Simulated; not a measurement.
The rubidium ion Rb+, configuration [Kr]. All-electron calculation, scalar-relativistic Kohn-Sham, AM05, spin-polarised, spherical densities, finite nucleus; Fermi nuclear charge, rms radius 4.2036 fm. Program: a radial shooting solver on a logarithmic mesh with Libxc functionals.

Radial electron density D(r) = 4 pi r^2 rho(r):

r (bohr),D(r) (e/bohr)
0.002644,3.061
0.003005,3.814
0.003443,4.797
0.003913,5.929
0.004483,7.385
0.005136,9.144
0.005837,11.11
0.006688,13.56
0.007601,16.21
0.008708,19.42
0.009897,22.76
0.01134,26.60
0.01289,30.38
0.01476,34.42
0.01692,38.25
0.01923,41.42
0.02203,44.07
0.02503,45.63
0.02868,46.13
0.0326,45.49
0.03735,43.83
0.04245,41.74
0.04863,39.60
0.05572,38.36
0.06332,38.66
0.07255,40.88
0.08245,44.59
0.09447,49.37
0.1074,53.36
0.123,55.50
0.1398,54.48
0.1602,50.06
0.1835,43.38
0.2086,37.05
0.2389,32.59
0.2716,31.73
0.3111,33.99
0.3536,37.24
0.4051,39.26
0.4605,38.03
0.5276,33.08
0.6044,25.72
0.6869,18.57
0.787,12.51
0.8945,8.997
1.025,7.326
1.165,6.854
1.334,6.570
1.517,5.973
1.738,4.878
1.991,3.529
2.263,2.313
2.592,1.296
2.946,0.6602
3.375,0.2786
3.836,0.1065
4.395,0.03209
4.995,0.008593
5.723,0.001687

D(r) has 3 maxima, at r = 0.0282, 0.126, 0.412 bohr, and minima at 0.0580, 0.263 bohr, inside which lie 2.05, 11.04 electrons.

The run behind this took 0.22 s on one thread of Arm Neoverse N1. The host was shared with other jobs, which can slow a run.
